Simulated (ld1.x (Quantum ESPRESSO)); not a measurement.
The numbers below are computed, except where a source is named.
## Pseudopotentials across the periodic table

Generated with ld1.x 7.5 (TM, RRKJ, ultrasoft, PAW), atompaw 4.2 or ONCVPSP 4.0.1. The cutoff is in Ry: for ld1.x and atompaw files where the sum of valence levels is converged to 10 mRy in a Bessel basis, for ONCV files where the hardest occupied wave has 1 mHa per electron of residual kinetic energy. The error is the largest all-electron minus pseudo excitation energy over each file’s own test configurations (ionisations up to +4, promotions, holes and added fractions of an electron), all of which were solved. The labels leave out finer settings (local radius, basis sizes, second energies), which also bear on the numbers. Spin-polarised tests are not counted. The rows are a selection from randomly drawn settings: files with unsolved tests, undetermined cutoffs or missed reference levels are left out.

A true bound ghost makes a file unfit for plane-wave use even where its test errors are small: the radial tests pick states by their node count and pass the ghost by.

| element | potential | cutoff (Ry) | largest error (meV) | bound ghosts |
| --- | --- | --- | --- | --- |
| Po | TM, LDA (PZ), scalar-relativistic, rc 1.90/2.05 (sp), local p, core correction no, reference 6s2 6p4 | 30 | +76 | none |
| Po | ultrasoft, PBE, fully relativistic, rc 1.80/2.25/1.50 (spd), local smoothed, core correction yes, reference 5d10 6s2 6p4 | 70 | -59 | none |
| Rn | TM, LDA (PZ), non-relativistic, rc 1.80/2.20/1.35 (spd), local s, core correction yes, reference 5d10 6s2 6p6 | 70 | -343 | none |

(1) Fill in the row for N: RRKJ, PBE, non-relativistic, rc 0.90/3.42 (sp), local smoothed, core correction yes, reference 2s2 2p2.

(2) Fill in the row for Pt: ultrasoft, BLYP, scalar-relativistic, rc 2.15/4.10/1.45 (spd), local smoothed, core correction yes, reference 5d9 6s0.75 6p0.

## Answers

(1) cutoff 80 Ry, largest error +12373 meV, bound ghosts: s.

(2) cutoff 50 Ry, largest error -39 meV, bound ghosts: s.

Time and hardware: 5 timed runs behind this needed 0.77 to 3.2 s of wall time each (median 2.3 s), on one thread (processor not recorded).
